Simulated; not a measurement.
Species: Eu. Configuration: [Xe] 4f7 6s1 7p1 (not the ground configuration).

All-electron calculation, scalar-relativistic Kohn-Sham, SCAN, spin-polarised, spherical densities, finite nucleus; open shells are filled with parallel spins first (spin-orbit coupling, left out, can overturn this in heavy ions); meta-GGA in the generalised Kohn-Sham scheme; Fermi nuclear charge, rms radius 5.1115 fm. Program: a radial shooting solver on a logarithmic mesh with Libxc functionals.

Energy parts (eV):
| part | energy |
|---|---|
| total | -295114.95 |
| kinetic | 316142.39 |
| electron-nucleus | -719102.75 |
| Hartree | 114471.76 |
| exchange-correlation | -6626.35 |

Orbitals (lengths in bohr, moments of r in powers of bohr; <r^-3> diverges for s and p1/2; r(90%) holds 90 % of the orbital's charge):
| orbital | occ. | eigenvalue (eV) | r(90%) | <r^2> | <r> | <r^-3> |
|---|---|---|---|---|---|---|
| 1s up | 1 | -48438.10 | 0.0403 | 0.0006794 | 0.02232 | - |
| 1s down | 1 | -48438.09 | 0.0403 | 0.0006794 | 0.02232 | - |
| 2s up | 1 | -7977.824 | 0.147 | 0.01067 | 0.09506 | - |
| 2s down | 1 | -7977.723 | 0.147 | 0.01067 | 0.09506 | - |
| 2p up | 3 | -7104.124 | 0.137 | 0.008592 | 0.08389 | 10780 |
| 2p down | 3 | -7104.050 | 0.137 | 0.008591 | 0.08389 | 10780 |
| 3s up | 1 | -1767.750 | 0.366 | 0.07100 | 0.2492 | - |
| 3s down | 1 | -1764.954 | 0.365 | 0.07083 | 0.2490 | - |
| 3p up | 3 | -1493.857 | 0.371 | 0.07126 | 0.2479 | 2248 |
| 3p down | 3 | -1490.976 | 0.370 | 0.07106 | 0.2476 | 2256 |
| 3d up | 5 | -1127.812 | 0.353 | 0.06017 | 0.2262 | 303.2 |
| 3d down | 5 | -1125.461 | 0.352 | 0.05994 | 0.2258 | 304.2 |
| 4s up | 1 | -359.5319 | 0.812 | 0.3612 | 0.5659 | - |
| 4s down | 1 | -352.7565 | 0.813 | 0.3618 | 0.5663 | - |
| 4p up | 3 | -269.0088 | 0.871 | 0.4080 | 0.5991 | 494.5 |
| 4p down | 3 | -262.1707 | 0.872 | 0.4090 | 0.5997 | 492.6 |
| 4d up | 5 | -142.7364 | 0.983 | 0.4963 | 0.6541 | 55.80 |
| 4d down | 5 | -135.6815 | 0.987 | 0.5001 | 0.6560 | 55.47 |
| 5s up | 1 | -49.7147 | 1.99 | 2.124 | 1.373 | - |
| 5s down | 1 | -47.4152 | 2.04 | 2.239 | 1.410 | - |
| 5p up | 3 | -28.3608 | 2.39 | 3.008 | 1.625 | 64.52 |
| 5p down | 3 | -26.5112 | 2.43 | 3.096 | 1.651 | 60.17 |
| 4f up | 7 | -8.0856 | 1.64 | 1.202 | 0.9423 | 6.924 |
| 6s up | 1 | -6.8758 | 5.46 | 16.03 | 3.775 | - |
| 7p up | 1 | -0.9664 | 17.8 | 183.2 | 12.92 | 0.8161 |

The highest occupied level is 7p up at -0.966 eV. The density falls to 0.001 e/bohr^3 at r = 4.55 bohr. Spin moment in Bohr magnetons: 9. Summed over all electrons, <r^2> = 239.7 bohr^2, which gives a Langevin (diamagnetic) susceptibility term of -190 x 10^-6 cm^3/mol. The spin density at the nucleus is 38.03 e/bohr^3 (1s 0.16, 2s -1.23, 3s -19.21, 4s 5.33, 5s 21.69, 6s 31.28). The electron density at the nucleus is 6.054e+05 e/bohr^3 (large components only).

Empty levels of this run are not shown, since the potential may be unsettled where no density lies.

Run time: the run behind this took 0.53 s of wall time on one thread (processor not recorded).
